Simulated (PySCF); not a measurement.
sulfur trioxide (O3S), SMILES O=S(=O)=O. Heavy atoms are numbered as in [O:1]=[S:2](=[O:3])=[O:4].

Geometry: B3LYP-D3(BJ)/def2-TZVP.

All values below come from HF/def2-TZVPD run with PySCF.

Mulliken values depend strongly on the basis, most of all with diffuse functions as here. Atomic charges (e), one atom of each kind:

```tsv
atom	Mulliken	meta-Löwdin	IAO
O1	-0.45	[?]	-0.84
S2	1.36	[?]	2.52
```

Task: What belongs in the gaps? (Estimate from the structure and the level; the computed values follow.)

Result: 
- O1, meta-Löwdin: -0.77
- S2, meta-Löwdin: 2.31
